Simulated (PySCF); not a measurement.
**Levels of Bh⁹⁴⁺ from EOM-EA-GCCSD**

Reference: closed-shell Bh⁹⁵⁺, [Ne] 3s2; one electron is added. Calculated with PySCF 2.14, two-component X2C-1e with screened spin-orbit coupling, an even-tempered Gaussian basis (16 s from 16 bohr⁻², ratio 2.6; 15 p from 21 bohr⁻², ratio 2.6; 6 d from 22 bohr⁻², ratio 2.8; 4 f from 290 bohr⁻², ratio 2.8); frozen 1s2; the 48 highest virtual spinors dropped; of the others 54 kept and the rest restored at second order. No Breit or QED terms. Binding energies in eV.

| level | Koopmans |
| --- | --- |
| 3p1/2 | 17286.5 |
| 3p3/2 | 14927.3 |
| 3d5/2 | 14119.2 |

Problem. How does correlation move these levels?

Solution. 3p1/2: second order 17287.2, EOM-CCSD 17286.1; 3p3/2: second order 14930.0, EOM-CCSD 14930.3; 3d5/2: second order 14117.5, EOM-CCSD 14119.1.

For comparison, the ionisation energy of Bh⁹⁴⁺ is 17300 ± 400 eV (theoretical estimate listed by NIST; NIST Atomic Spectra Database, ionization energies).

Only part of the computed levels is shown.
